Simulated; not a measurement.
The numbers below are computed, except where a source is named.
All-electron atom: the lanthanum ion La3+ in [Kr] 4d9 5s2 5p6 5d1 (not the ground configuration).

Code: a radial shooting solver on a logarithmic mesh with Libxc functionals. Model: Dirac Kohn-Sham, XLYP, spin-unpolarised, spherical densities, point nucleus; open shells fill j = l - 1/2 first.

Energy parts (eV):
part                      energy
total                 -231124.53
kinetic                247393.40
electron-nucleus      -560458.55
Hartree                 87490.37
exchange-correlation    -5549.75

Orbitals (lengths in bohr, moments of r in powers of bohr; r(max) is where P^2 peaks; r(90%) holds 90 % of the orbital's charge):
| orbital | occ. | eigenvalue (eV) | r(max) | <1/r> | r(90%) |
|---|---|---|---|---|---|
| 1s1/2 | 2 | -38766.40 | 0.01607 | 62.03 | 0.0452 |
| 2s1/2 | 2 | -6201.436 | 0.09108 | 14.59 | 0.166 |
| 2p1/2 | 2 | -5850.875 | 0.06949 | 14.57 | 0.148 |
| 2p3/2 | 4 | -5437.523 | 0.07465 | 13.25 | 0.156 |
| 3s1/2 | 2 | -1355.682 | 0.2605 | 5.255 | 0.419 |
| 3p1/2 | 2 | -1207.976 | 0.2472 | 5.168 | 0.413 |
| 3p3/2 | 4 | -1127.368 | 0.2584 | 4.839 | 0.430 |
| 3d3/2 | 4 | -868.7712 | 0.2081 | 4.702 | 0.404 |
| 3d5/2 | 6 | -851.5156 | 0.2113 | 4.619 | 0.409 |
| 4s1/2 | 2 | -301.0230 | 0.6070 | 2.185 | 0.934 |
| 4p1/2 | 2 | -246.4460 | 0.6170 | 2.084 | 0.974 |
| 4p3/2 | 4 | -228.9918 | 0.6407 | 1.977 | 1.01 |
| 4d3/2 | 4 | -139.3010 | 0.6625 | 1.767 | 1.12 |
| 4d5/2 | 5 | -136.2221 | 0.6702 | 1.741 | 1.14 |
| 4f5/2 | 0 | -35.6173 | 0.7073 | 1.274 | 1.66 |
| 4f7/2 | 0 | -35.2712 | 0.7112 | 1.266 | 1.67 |
| 5s1/2 | 2 | -65.8194 | 1.375 | 0.8914 | 2.14 |
| 5p1/2 | 2 | -50.0494 | 1.489 | 0.8004 | 2.39 |
| 5p3/2 | 4 | -47.1213 | 1.548 | 0.7633 | 2.48 |
| 5d3/2 | 1 | -25.4604 | 1.946 | 0.5677 | 3.38 |
| 5d5/2 | 0 | -25.1257 | 1.971 | 0.5601 | 3.42 |
| 6s1/2 | 0 | -21.7168 | 3.164 | 0.3815 | 4.72 |

The highest occupied level is 5d3/2 at -25.460 eV. The configuration is held as typed, so some empty levels lie below it. The density falls to 0.001 e/bohr^3 at r = 3.69 bohr. Summed over all electrons, <r^2> = 42.20 bohr^2, which gives a Langevin (diamagnetic) susceptibility term of -33.4 x 10^-6 cm^3/mol.

Cost: the calculation behind this took 0.18 s (wall time) on one thread (processor not recorded).
